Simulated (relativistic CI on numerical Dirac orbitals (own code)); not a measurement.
Level scheme of Sg LX

Calculated at this level of theory: Dirac-Coulomb-Breit CI, KLI orbitals optimised for each configuration, model QED (radiative potential, 1s self-energy scaled to tabulated hydrogen-like ionisation energies), unscaled Slater integrals (own radial code, finite nucleus).

Configuration list (outside the closed core [Ar] 3d10): 4s2 4p6 4d10 4f, 4s2 4p6 4d9 4f2, 4s2 4p5 4d10 4f2, 4s2 4p6 4d10 5s, 4s2 4p6 4d10 5p, 4s 4p6 4d10 4f2, 4s2 4p6 4d9 4f 5s, 4s2 4p6 4d10 5d, 4s2 4p6 4d9 4f 5p, 4s2 4p6 4d10 5f, 4s2 4p6 4d10 5g, 4s2 4p5 4d10 4f 5s, 4s2 4p6 4d10 6s, 4s2 4p6 4d9 4f 5f, 4s2 4p6 4d10 6p, 4s2 4p6 4d10 6d, 4s2 4p6 4d10 6f, 4s 4p6 4d10 5s2, 4s2 4p6 4d10 7s, 4s2 4p6 4d10 7p, 4s 4p6 4d10 4f 5p, 4s 4p6 4d10 5s 5d, 4s2 4p6 4d10 8s, 4p6 4d10 4f3, 4p6 4d9 4f4, 4p5 4d10 4f4, 4p6 4d9 4f3 5s. Double excitations out of closed p, d and f shells are left out; levels of such configurations are missing from the list, as are those of other unlisted configurations, and high levels can miss mixing partners. These lack a partner that the ground configuration has and come out too high: 4s2 4p6 4d9 4f 5p, 4s2 4p5 4d10 4f 5s, 4s2 4p6 4d9 4f 5f.

The lowest level is 4s2 4p6 4d10 4f 2F°_5/2, with 100 % of that term; Hund's rules for 4s2 4p6 4d10 4f give 2F° with J = 5/2, in agreement.

```
No.    Configuration  Term     J   E (eV)    %  Next component (%)  Lifetime (s)
  1  4s2 4p6 4d10 4f   2F°   5/2    0.000  100                                  
  2  4s2 4p6 4d10 4f   2F°   7/2   34.549  100                          4.04e-06
  3      4d9 4f2(3H)    4F   5/2  353.946   35               32 4G      6.91e-10
  4      4d9 4f2(3H)    4F   3/2  354.352   84               12 2D      1.46e-10
  5      4d9 4f2(3H)    4G   7/2  358.291   34               23 2F      1.77e-10
  6      4d9 4f2(3H)    2K  13/2  360.294   45               31 4K      9.72e+00
  7      4d9 4f2(3H)    4H   9/2  362.853   31               24 2G      1.44e-08
  8      4d9 4f2(1D)    2D   5/2  364.656   25               23 4F      4.76e-10
  9      4d9 4f2(3H)    4I  11/2  364.997   31               29 2I      2.14e-03
 10      4d9 4f2(3F)    4D   3/2  369.241   33               18 2P      4.38e-09
 11      4d9 4f2(3F)    4G   7/2  369.420   30               24 2F      1.08e-08
 12      4d9 4f2(3F)    4P   1/2  372.397   54               20 4D      9.91e-05
 13      4d9 4f2(3F)    2H   9/2  373.348   30               26 2G      2.07e-08
 14      4d9 4f2(3H)    4F   7/2  386.818   41               24 4D      2.62e-08
 15      4d9 4f2(1S)    2D   5/2  387.056   31               21 4D      4.64e-10
 16      4d9 4f2(3H)    4K  15/2  390.786   70               25 2K      3.13e-06
 17      4d9 4f2(3F)    4F   9/2  390.946   41               39 4G      8.99e-11
 18      4d9 4f2(3H)    4F   5/2  391.685   46               35 2F      5.44e-11
 19      4d9 4f2(3F)    4H  11/2  393.700   51               30 4G      4.29e-06
 20      4d9 4f2(1I)    2G   7/2  394.406   38               32 4D      1.27e-10
 21      4d9 4f2(3F)    4H  13/2  395.271   37               34 2I      6.85e-06
 22      4d9 4f2(3H)    2H   9/2  397.508   46               31 2G      5.94e-09
 23      4d9 4f2(1I)    2L  17/2  397.964   72               28 4K      7.62e-04
 24      4d9 4f2(3F)    4D   5/2  398.078   33               31 2F      4.93e-10
 25      4d9 4f2(3H)    4I  13/2  398.662   41               27 2K      2.74e-06
 26      4d9 4f2(1G)    2H  11/2  399.385   35               27 2I      4.13e-06
 27      4d9 4f2(1G)    2D   3/2  399.483   56               17 2P      1.90e-10
 28      4d9 4f2(3H)    4G   9/2  399.527   52               21 2H      7.97e-08
 29      4d9 4f2(3F)    2G   7/2  399.795   27               26 2F      1.89e-10
 30      4d9 4f2(3F)    4D   1/2  401.218   45               42 2P      1.21e-06
```

Energies count from the lowest computed level; ° marks odd parity; lifetimes are radiative, by E1, M1, E2, M2, E3 decay to levels of this space only. Percentages are summed over parent terms; the parents shown are those of the largest component, closed shells are left out there.

The mean weight of the leading LS term, summed over parents, in these 30 levels is 46 %, and that of the leading jj configuration (from the same eigenvectors) 98 %, so jj coupling describes them better and the LS labels are nominal.

At this charge energies of transitions that change n are usually good to better than 1 %, and those within a shell (Δn = 0) to a few per cent.

LS names give the leading component of a level, which can be under half, so a name can repeat, a term be missing and a line seem to break the LS rules.

Timing: the run behind this took 5.2 s on one thread of Intel Xeon Platinum 8259CL (Skylake/Cascade Lake). The host was shared, so the time is rough.
